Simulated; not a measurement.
Isolated molecules relaxed with PBE0-D4/def2-TZVP; ΔE leaves out vibrations. CCSD(T)/CBS is the MP2 limit (def2-TZVPP, def2-QZVPP) plus CCSD(T) − MP2 in def2-TZVPP, frozen cores. Functionals use def2-TZVPP. For Ge outer-core shells are correlated without core-valence functions, which leaves a few kJ/mol of doubt a bond. Scalar relativity is left out up to krypton. Each species was taken in one conformer, which may not be the lowest.

Consider the cleavage of the B–Ge bond: `F[B](Cl)[GeH3]` + `OC(F)(F)F` → `FB(Cl)OC(F)(F)F` + GeH₄.

`F[B](Cl)[GeH3]`:

Cartesian coordinates in Å:
```
F 1.771 1.194 0.604
B 0.540 0.754 0.738
Cl -0.370 1.334 2.120
Ge -0.309 -0.569 -0.615
H 0.670 -0.939 -1.739
H -1.564 0.071 -1.230
H -0.738 -1.846 0.122
```

`OC(F)(F)F`:

Cartesian coordinates in Å:
```
O 0.255 -0.484 0.944
C 0.066 -0.003 -0.293
F -1.199 -0.154 -0.709
F 0.861 -0.652 -1.122
F 0.340 1.306 -0.376
H -0.323 -0.015 1.556
```

`FB(Cl)OC(F)(F)F`:

Z-matrix (Å, degrees):
```
C
F 1 1.319
O 1 1.358 2 108.2
F 1 1.329 2 108.6 3 121.2
F 1 1.329 2 108.6 3 -121.2
B 3 1.366 1 123.8 2 180.0
Cl 6 1.736 3 118.0 1 180.0
F 6 1.312 3 121.5 1 0.0
```

GeH₄:

Z-matrix (Å, degrees):
```
Ge
H 1 1.534
H 1 1.534 2 109.5
H 1 1.534 2 109.5 3 -120.0
H 1 1.534 2 109.5 3 120.0
```

CCSD(T)/CBS gives -1.14 eV.

**Question.** Another level gave -1.18 eV. Which?
A. PBE0-D4/def2-TZVPP
B. B97M-V/def2-TZVPP
C. HF/def2-TZVPP
D. CCSD(T)/def2-TZVPP

**Answer.** D. CCSD(T)/def2-TZVPP -1.18, B97M-V -1.30, HF/def2-TZVPP -1.37, PBE0-D4 -1.11 eV.

Largest T1 diagnostic among the species: 0.013.

From BLYP to BHLYP (50 % exact exchange), in def2-TZVPP and without D4, ΔE moves by −0.16 eV. Leaving LDA and LC-ωPBE aside and taking each functional with its dispersion term where it has one, the values, not all of them listed here, spread over 0.26 eV, from B97M-V to PBE-D4. LDA lies −0.12 eV from PBE without D4. At CCSD(T), def2-SVP lies −0.27 eV from the extrapolated value and def2-TZVPP −0.05 eV.

CCSD(T)/CBS has its own doubt, a few kJ/mol and more with outer-core shells, so smaller differences from it don't rank the levels.

Wall-clock times of runs on species here (5 to 8 atoms): PBE-D4/def2-TZVPP single point (4 runs), 0.8 to 3.6 s each on 2 threads; LC-wPBE/def2-TZVPP single point, 4.2 s on 2 threads; CCSD(T)/def2-TZVPP single point (4 runs), 2.8 to 80 s each on 2 threads, plus one NVIDIA H100 GPU for one of the runs; PBE0-D4/def2-TZVP vibrational analysis (4 runs), 17 s to 1.8 min each on 2 threads, plus one NVIDIA H100 GPU for one of the runs. The processor was AMD EPYC 7R13 (where recorded). Some hosts and some GPUs were shared, so the times are rough. The program was a development build.
